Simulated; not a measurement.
Reactions of `[SiH3][GeH2][SH]`.

Program: an electronic-structure code. Geometries: PBE0-D4/def2-TZVP. ΔE: electronic, gas phase. CCSD(T)/CBS is the MP2 limit (def2-TZVPP, def2-QZVPP) plus CCSD(T) − MP2 in def2-TZVPP, frozen cores. This one scheme is used for every species. Functionals use def2-TZVPP. B3LYP here is the variant with VWN-RPA as its local correlation; programs differ in this. For Ge, Mg outer-core shells are correlated without core-valence functions, which leaves a few kJ/mol of doubt a bond. Scalar relativity is left out up to krypton. Each species was taken in one conformer, which may not be the lowest.

```
                                                                            reaction  CCSD(T)/CBS(def2) (kcal/mol)
                          `[SiH3][GeH2][SH]` + ethylene → `C=[CH][GeH2][SiH3]` + H₂S                             ?
              `[SiH3][GeH2][SH]` + `[OH][Mg][F]` → `[F][Mg][O][SiH3]` + `[SH][GeH3]`                         -24.5
                        `[SiH3][GeH2][SH]` + silanol → `[SiH3][O][GeH2][SiH3]` + H₂S                           2.6
`[SiH3][GeH2][SH]` + `O[SiH2][S][GeH3]` → `[OH][GeH2][SH]` + `[SiH3][SiH2][S][GeH3]`                          18.9
```

(1) Fill in the missing values. (Best estimate.)

Largest T1 diagnostic: 0.012, for `[SiH3][SiH2][S][GeH3]`.

## Answers

(1) The program gave: `[SiH3][GeH2][SH]` + ethylene → `C=[CH][GeH2][SiH3]` + H₂S: +13.2 kcal/mol.

Wall times of runs on species here (3 to 12 atoms): PBE0-D4/def2-TZVPP single point (12 runs), 0.25 to 5.5 s each; CCSD(T)/def2-TZVPP single point (12 runs), 0.3 s to 5 min each. They ran on 2 to 4 threads of various AMD EPYC, Arm Neoverse and Intel Xeon processors (where recorded). Some hosts were shared with other jobs. The program was a development build.
